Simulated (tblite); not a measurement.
C6H11FO2Si.
Cartesian coordinates in Å at the GFN2-xTB level; atoms count from 1:
```xyz
21
C6H11FO2Si angstrom
C      0.193    2.244    1.004
C      0.616    1.006    1.057
C      0.345   -0.446    1.127
O     -0.138   -1.133    0.018
C     -1.542   -1.262   -0.098
C     -2.283    0.056   -0.279
C      1.759    0.083    0.951
O      2.394   -0.089   -0.248
Si     1.763   -0.575   -1.658
F      3.042   -0.270   -2.586
H     -0.852    2.503    1.084
H      0.885    3.063    0.886
H      0.066   -0.887    2.084
H     -1.675   -1.896   -0.977
H     -1.930   -1.792    0.784
H     -1.824    0.634   -1.077
H     -3.319   -0.145   -0.537
H     -2.258    0.639    0.638
H      2.450   -0.007    1.784
H      1.570   -2.007   -1.768
H      0.729    0.297   -2.189
```

Level: GFN2-xTB in tblite, geometry and Hessian alike; calculated harmonic values, unscaled, isolated species. The method is semi-empirical: single wavenumbers can be off by several per cent or more. Modes of hydrogen on silicon can be 10 to 20 % off. One conformer, not necessarily the lowest.

Harmonic wavenumbers (cm⁻¹): 45.3, 60.7, 84.7, 111.6, 132.2, 178.2, 200.2, 216.1, 222.9, 259.0, 317.8, 393.4, 456.3, 560.1, 585.3, 636.8, 684.5, 686.7, 761.5, 773.2, 798.5, 819.2, 827.6, 838.3, 904.4, 909.4, 927.0, 953.2, 1024.2, 1040.0, 1082.6, 1088.8, 1099.0, 1149.8, 1181.6, 1243.1, 1261.6, 1273.3, 1312.2, 1337.2, 1398.2, 1424.8, 1458.8, 1481.9, 1494.6, 1861.5, 2318.4, 2367.3, 2877.8, 2938.9, 2980.7, 2992.4, 3049.3, 3053.9, 3054.1, 3072.4, 3091.4.

A = 1584, B = 827.0, C = 673.2 MHz; mass 162.051 u (most abundant isotopes); point group C1, symmetry number 1.

Zero-point energy?

Half the sum of the wavenumbers: 34677 cm⁻¹ = 414.83 kJ/mol.

Entropy at 298.15 K, 1 bar (ideal gas, RRHO, classical rotation)?

Translation 172.31, rotation 126.68, vibration 154.81: S = 453.8 J/(mol K).

And Cp and H(298.15 K) − H(0)?

Cp = 188.89 J/(mol K), of which vibrations give 155.63 (their classical limit is 57 R = 473.9); H(298.15 K) − H(0) = 33.92 kJ/mol without the zero-point energy, 24.00 from vibrations.

Blend soft modes into free rotors: weight 1/[1 + (100 cm⁻¹/ν̃)⁴] for the oscillator and the rest for a rotor with moment μB/(μ + B), μ = h/(8π²ν), B = 10⁻⁴⁴ kg m². What vibrational entropy results?

142.14 J/(mol K) in place of 154.81, which changes −T·S at 298.15 K by +3.78 kJ/mol.

How do the functions run with temperature in this model?

```csv
T (K),S (J/(mol K)),Cp (J/(mol K)),H − H(0) (kJ/mol),G − H(0) (kJ/mol),ln q(vib)
150,352.3,116.4,11.42,-41.43,4.00
250,422.8,164.4,25.41,-80.28,7.36
400,516.2,237.3,55.68,-150.82,12.21
600,627.1,309.3,110.84,-265.41,18.44
900,766.3,375.9,214.50,-475.15,27.12
```

q(vib) and H(0) count from the zero-point level.

Hindered rotation and anharmonicity are outside this model. Other conformers, if any are populated, would add a mixing term that is left out. The structure is chiral; the term R ln 2 for an equal mix with its mirror image is left out.

Cost: the GFN2-xTB harmonic vibrations run behind this (21 atoms in its input) needed 1.6 s of wall time on one thread of Arm Neoverse N1, with a peak memory of 0.19 GiB. The host was shared with other jobs, which can slow a run.
